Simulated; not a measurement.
Gas-phase electronic energies from the program, PBE0-D4/def2-TZVP geometries. CBS: MP2 limit from def2 TZ/QZ plus the TZ coupled-cluster correction, frozen cores. This one scheme is used for every species. Functionals use def2-TZVPP. Elements past krypton have def2 core potentials. For Sn outer-core shells are correlated without core-valence functions, which leaves a few kJ/mol of doubt a bond. One conformer a species, not always the lowest.

Consider the formal exchange of groups at a B–Sn bond: `O[BH][SnH2][F]` + `OC=S` → `OBC=S` + `[OH][SnH2][F]`.

CCSD(T)/CBS gives -63.2 kJ/mol.

(1) Another level gave -50.5 kJ/mol. Which?
A. PBE0/def2-TZVPP
B. PBE/def2-TZVPP
C. CAM-B3LYP/def2-TZVPP
D. BLYP/def2-TZVPP

(2) What do rigid-rotor, harmonic-oscillator terms from PBE0-D4/def2-TZVP frequencies (298.15 K, 1 bar) make of the CCSD(T)/CBS value? (An estimate is asked.)

Largest T1 diagnostic among the species: 0.018.

Answers

(1) C. CAM-B3LYP -50.5, PBE -26.9, BLYP -41.2, PBE0 -36.3 kJ/mol.

(2) The program gave: ΔZPE = -5.7 kJ/mol, ΔH = -67.2 kJ/mol, ΔS = 22 J/(mol·K), ΔG = -73.7 kJ/mol. Modes under 50 cm⁻¹ make the entropy rough.

From PBE to PBE0 (25 % exact exchange), in def2-TZVPP and without D4, ΔE moves by −9.4 kJ/mol. In def2-TZVPP, CCSD(T) changes the Hartree–Fock value by +18.0 kJ/mol (the triples alone add +4.0 kJ/mol) and MP2 changes it by +16.4 kJ/mol.

CCSD(T)/CBS has its own doubt, a few kJ/mol and more with outer-core shells, so smaller differences from it don't rank the levels.

Wall-clock times of runs on species here (5 to 8 atoms): PBE0-D4/def2-TZVPP single point (4 runs), 1.3 to 3 s each; PBE0-D4/def2-TZVP vibrational analysis (4 runs), 22 s to 1.9 min each. They ran on 2 threads of various AMD EPYC, Arm Neoverse and Intel Xeon processors. The hosts were shared, and the program was a development build.
